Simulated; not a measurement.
Sg III, configuration [Rn] 5f14 6d3 7s1 (the NIST ground configuration). Method: scalar-relativistic Kohn-Sham, PBE, spin-polarised, spherical densities, point nucleus; open shells are filled with parallel spins first (spin-orbit coupling, left out, can overturn this in heavy ions); hard spherical wall at 5 bohr; computed with a radial shooting solver on a logarithmic mesh with Libxc functionals.

Local quantities along the radius. ELF = 1/(1 + alpha^2) is the electron localisation function; alpha = (tau - tau_W)/tau_unif compares the Pauli kinetic energy density with that of the uniform gas (summed over spins). tau is taken from the large components.

```
   r/bohr * ELF (the largest magnitude, 1, reaches the edge; | marks zero)
0.0005473 |                                                      *
0.0007358 |                                                      *
0.0009893 |                                                      *
  0.00133 |                                                      *
 0.001774 |                                                      *
 0.002385 |                                                      *
 0.003207 |                                                      *
 0.004311 |                                                     *
  0.00575 |                                                    *
 0.007731 |                                              *
  0.01039 |                               *
  0.01397 |                  *
  0.01879 |                      *
  0.02506 |                                   *
  0.03369 |                                        *
  0.04529 |                              *
   0.0609 |                  *
  0.08122 |                              *
   0.1092 |                                     *
   0.1468 |                    *
   0.1974 |                          *
   0.2633 |                                      *
    0.354 |                     *
   0.4759 |                       *
   0.6398 |                                  *
   0.8534 |                          *
    1.147 |                          *
    1.543 |                          *
    2.074 |                      *
    2.766 |                       *
    3.719 |            *
```

On this mesh the ELF has minima near r = 0.016, 0.061, 0.17, 0.41 bohr, which separate the shells, and maxima near 0.034 (0.75), 0.11 (0.69), 0.26 (0.71), 0.64 (0.64), 1.3 (0.51), 2.8 (0.44).

The calculation behind this needed 0.6 s of wall time on one thread (processor not recorded).
